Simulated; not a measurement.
The structure below was handed to an optimiser as a first guess. [Si4]+, start arrangement: tetrahedron.

```xyz
4

Si     0.0000     0.0000     1.3454
Si     1.2787     0.0000    -0.4485
Si    -0.6393     1.1073    -0.4485
Si    -0.6393    -1.1073    -0.4485
```
Charge +1, spin multiplicity 2.

### Question
Describe the outcome of relaxing it with PBE-D3(BJ)/def2-TZVP, unrestricted.

### Answer
After 14 energy evaluations the energy has fallen by 57.5 kcal/mol and the atoms rearrange to a network that is three-dimensional, 4 bonds (1 Si with 1 neighbour, 2 Si with 2 neighbours, 1 Si with 3 neighbours). Against the start: No longer counted as bonds: Si2–Si4 (2.21 → 3.43 Å), Si3–Si4 (2.21 → 3.43 Å). The end point (Cs): first-order saddle, 105i cm⁻¹. The lowest imaginary mode moves mainly Si3, Si2, Si4, Si1.
Pushed off the saddle, the structure relaxes by a further 20.1 kcal/mol and now the atoms rearrange to a network that is planar, 5 bonds (2 Si with 2 neighbours, 2 Si with 3 neighbours). Newly counted as bonds: Si3–Si4 (3.43 → 2.38 Å). The end point (D2h): minimum.

Final geometry:
```xyz
4

Si     0.4265    -0.6319     0.8529
Si     1.7513     1.1414    -0.0300
Si    -0.4271     0.6330    -0.8517
Si    -1.7506    -1.1425     0.0288
```

Another start of this set ends 8.75 kcal/mol lower at this level (planar, 4 bonds (4 Si with 2 neighbours); D2h). At the end point <S²> = 0.76. The multiplicity was held at 2; other spin states were not compared, and one may lie lower. Bonds are judged by distance (1.2 times the sum of covalent radii, 1.32 for bridging hydrogen, 1.5 where pieces are held stiffly; atoms across a flat four-ring of two O, N, S or halogen bridges, and doubly bridged s-block atoms, are not joined).
